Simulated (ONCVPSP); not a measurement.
**Before and after: ONCV potential for Th**

```
Element                 : Th (Z = 90)
Generator               : ONCVPSP 4.0.1
Type                    : optimised norm-conserving Vanderbilt (ONCV)
Functional              : PBEsol
Relativity              : scalar-relativistic
Frozen core             : [Xe] 4f14 5d10
Valence charge          : 12
Reference configuration : 6s2 6p6 6d1 (charge +3)
Partial waves           : 6s: rc 1.75 bohr, ncon 4, nbas 8, qcut 3.9 1/bohr, 2 projectors, debl 3.9 Ha; 6p: rc 2.00 bohr, ncon 4, nbas 7, qcut 5 1/bohr, 2 projectors, debl 1.3 Ha; 6d: rc 3.60 bohr, ncon 4, nbas 9, qcut 4.9 1/bohr, 1 projector; f scattering state at 0.07 Ha: rc 3.60 bohr, ncon 4, nbas 7, qcut 3.5 1/bohr, 2 projectors, debl 2.1 Ha
Local potential         : polynomial inside 1.65 bohr (lpopt 5, dvloc0 0 Ha)
Core correction         : Teter function fitted to the true core (icmod 2), fcfact 0.55
```

In the p channel the program set the typed energies aside and used -1.664, 0.250 Ha. In the f channel the program set the typed energies aside and used -0.953, 0.050 Ha.

All-electron outer shells of the reference configuration (PBEsol, scalar-relativistic, ld1.x):

| shell | level (eV) | outermost node (bohr) | outermost maximum (bohr) |
| --- | --- | --- | --- |
| 6p | -45.27 | 0.92 | 1.67 |
| 6d | -22.86 | 1.12 | 2.25 |

Change: s: qcut 3.2.

Cutoffs: the cutoffs (Ha) at which the residual kinetic energy of the hardest occupied pseudo-wave falls to 1 and 0.1 mHa per electron; they do not see the model core or the augmentation charge, which bear on the density cutoff. Errors are all-electron minus pseudo energies relative to the spin-unpolarised reference configuration.

Task: Predict the effect on cutoff, ghosts and configuration errors.

Result: The potential gets harder (49 Ha and 59 Ha → 55 Ha and 64 Ha); the errors of the 4 common tests hardly move; the range in which the s phases agree narrows (upper end 3.2 → 1.6); neither file shows a bound ghost.

| quantity | base | changed |
| --- | --- | --- |
| cutoff, loose | 49 Ha | 55 Ha |
| cutoff, tight | 59 Ha | 64 Ha |
| loose cutoff by channel | s 49 Ha, p 12 Ha, d 4.9 Ha | s 55 Ha, p 12 Ha, d 4.9 Ha |
| bound ghosts | none | none |
| GHOST(+) flags under 300 eV | s at 29.1 eV, p at 95.7 eV | s at 43.4 eV, p at 95.7 eV |
| error for 6s2 6p6 6d2 7s2, meV [ΔE -37.95 eV] | +36 | +34 |
| error for 6s2 6p6 6d2 7s1, meV [ΔE -31.01 eV] | +24 | +23 |
| error for 6s2 6p6 6d2, meV [ΔE -18.81 eV] | +1.8 | +1.8 |
| error for 6s2 6p6 6d1 7s2, meV [ΔE -31.72 eV] | +30 | +26 |
| s: phases at 1.78 bohr within 0.05 rad from the reference energy up to (Ha; the scan ends near 5) | 3.2 | 1.6 |
| p: phases at 2.03 bohr within 0.05 rad from the reference energy up to (Ha; the scan ends near 5) | 2.2 | 2.2 |
| d: phases at 3.64 bohr within 0.05 rad from the reference energy up to (Ha; the scan ends near 5) | -0.3 | -0.3 |
| f: phases at 3.64 bohr within 0.05 rad from the reference energy up to (Ha; the scan ends near 5) | 0.9 | 0.9 |
| rms error of d²Exc/dni dnj with the model core, mHa | 0.89 | 0.96 |

Of two timed runs behind this, the shorter took 4.7 s of wall time and the longer 4.8 s, on one thread (processor not recorded).
